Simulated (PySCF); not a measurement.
Molecule: `CO[Si@H](N)[Se][SiH3]`, CH₉NOSeSi₂.

Numbering as in the mapped SMILES `[CH3:1][O:2][Si@H:3]([NH2:4])[Se:5][SiH3:6]`; H(Xn) means a hydrogen on atom n.

Geometry PBE0-D3(BJ)/def2-SVP throughout; GIAO in PySCF, gas phase, one conformer, non-relativistic; equivalent atoms averaged; functional PBE0.

Q: How do the shifts δ (against TMS, H2O, NH3 at the same level) depend on the basis set? (a selection of nuclei; ppm; last column core-seconds on shared hosts with different chips, so compare them loosely)

A: 
| basis set | functions | C1 | O2 | Si3 | Si6 | N4 | H(Si3) | H(Si6) | H(C1) | H(N4) | core-s |
| --- | --- | --- | --- | --- | --- | --- | --- | --- | --- | --- | --- |
| STO-3G | 60 | 47.0 | -79.6 | -1.1 | -58.3 | -35.5 | 2.82 | 2.07 | 1.75 | -1.19 | 7.5 |
| 6-31G | 98 | 48.4 | -2.3 | 39.2 | -35.4 | 10.6 | 5.92 | 4.19 | 3.65 | -0.16 | 17 |
| 6-31G* | 128 | 48.4 | 14.0 | 11.9 | -27.7 | 17.9 | 6.12 | 4.71 | 3.55 | 0.23 | 21 |
| cc-pVDZ | 150 | 48.5 | 30.5 | -5.5 | -51.7 | 25.9 | 5.84 | 4.57 | 3.51 | 0.41 | 30 |
| def2-SVP | 155 | 47.6 | 29.9 | -13.9 | -59.5 | 25.7 | 5.83 | 4.59 | 3.39 | 0.48 | 26 |
| pcSseg-1 | 185 | 50.9 | 27.2 | -5.8 | -59.8 | 29.7 | 5.81 | 4.62 | 3.64 | 0.70 | 24 |
| def2-TZVP | 269 | 50.3 | 33.5 | -8.7 | -63.4 | 31.2 | 6.16 | 4.87 | 3.54 | 0.59 | 85 |

Q: Which nucleus among those listed moves most, in ppm?

A: O2 (oxygen bonded to C, Si): from -79.6 ppm with STO-3G to 33.5 ppm with def2-TZVP. The smallest spread is 1.89 ppm, at H(N4). Proton shifts span only some 12 ppm, so a few tenths of a ppm matter as much there as several ppm in carbon.

Q: Taking the largest basis, def2-TZVP (269 functions), as the yardstick, rank the others by their worst heavy-atom deviation.

A: def2-SVP 5.4 ppm (155 functions), pcSseg-1 6.3 ppm (185 functions), cc-pVDZ 11.6 ppm (150 functions), 6-31G* 35.7 ppm (128 functions), 6-31G 47.9 ppm (98 functions), STO-3G 113.1 ppm (60 functions).

Relativistic effects, spin–orbit coupling among them, are left out; they matter for Se and for the light atoms bonded to it.

A small basis that lands close on one nucleus may do so by chance; judge by the trend and by all nuclei.
